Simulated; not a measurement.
Harmonic frequencies (cm⁻¹) at PBE0-D4/def2-TZVP from the program: 133, 153, 159, 171, 180, 189, 404, 516, 543, 544, 567, 631, 682, 740, 1203, 1409, 1415, 3024, 3112, 3130, 3921.

Each molecule was computed in one conformer, which needn't be the lowest.

Task: Which molecule is it?
A. `[NH2][Ta]([NH2])(=[O])[OH]`
B. `[CH3][Ta]([NH2])(=[S])[Cl]`
C. `[NH]=[Ta]([NH2])([NH2])[Cl]`
D. `[CH3][Ta]([OH])([F])=[S]`

Result: D.

Wall-clock times of runs on species here: PBE0-D4/def2-TZVP vibrational analysis (4 runs), 1.9 to 16 min each. They ran on 2 to 4 threads of various AMD EPYC, Arm Neoverse and Intel Xeon processors (where recorded), plus one NVIDIA H100 GPU for one of the runs. Some shared hosts and GPUs; development build.
